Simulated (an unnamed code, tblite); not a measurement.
Cost and result up the ladder for Al(NHMe2)Et3 (C₈H₂₂AlN) (32 atoms). Charge 0, multiplicity 1. Geometry: PBE-D4/def2-SVP.

```xyz
32

Al    0.185   -0.070   -0.194
N    -0.517    0.661    1.650
C     0.343    1.739    2.177
C    -0.756   -0.410    2.638
H    -1.429    1.070    1.394
H     0.441    2.536    1.416
H     1.351    1.329    2.379
H    -0.062    2.172    3.118
H    -1.175   -0.012    3.587
H    -1.450   -1.156    2.210
H     0.204   -0.917    2.857
C     0.100    1.605   -1.300
C     0.158    1.320   -2.812
H     0.928    2.300   -1.027
H    -0.837    2.172   -1.075
H     0.104    2.236   -3.442
H     1.097    0.797   -3.096
H    -0.676    0.660   -3.137
C    -1.248   -1.398   -0.648
C    -2.679   -0.833   -0.652
H    -1.193   -2.302    0.002
H    -1.009   -1.783   -1.667
H    -3.452   -1.560   -0.988
H    -3.005   -0.496    0.360
H    -2.768    0.054   -1.317
C     1.995   -0.801    0.258
C     2.559   -1.706   -0.855
H     1.965   -1.380    1.212
H     2.710    0.033    0.451
H     3.566   -2.120   -0.625
H     1.894   -2.575   -1.053
H     2.656   -1.162   -1.821
```

The unnamed code on 4 threads of Arm Neoverse V1 on a shared host; xTB runs through tblite. Times are rough, summed over both states, and most runs start from the orbitals of an earlier one. B2PLYP/def2-TZVP serves as the yardstick here, not as an exact answer. The other state is a doublet.

The xTB rows come from tblite. Correlated methods freeze 14 core orbitals.

Run but left out: PBE-D4/def2-TZVP (charge +1 doublet: an occupied level 0.25 eV above an empty one).

Correlated methods converge slowly with the basis.

Raw xTB energies of ions are shifted by several eV.

```json
{"level": "GFN2-xTB", "functions": "67", "vertical IE (eV)": "11.34", "difference from B2PLYP/def2-TZVP (eV)": "3.31"}
{"level": "GFN1-xTB", "functions": "89", "vertical IE (eV)": "12.44", "difference from B2PLYP/def2-TZVP (eV)": "4.41"}
{"level": "PBE0-D4/def2-TZVP (with forces)", "functions": "448", "wall time": "1.9 min", "vertical IE (eV)": "7.92", "difference from B2PLYP/def2-TZVP (eV)": "-0.11"}
{"level": "B2PLYP/def2-TZVP", "functions": "448", "wall time": "3.9 min", "vertical IE (eV)": "8.03", "difference from B2PLYP/def2-TZVP (eV)": "0.00"}
```
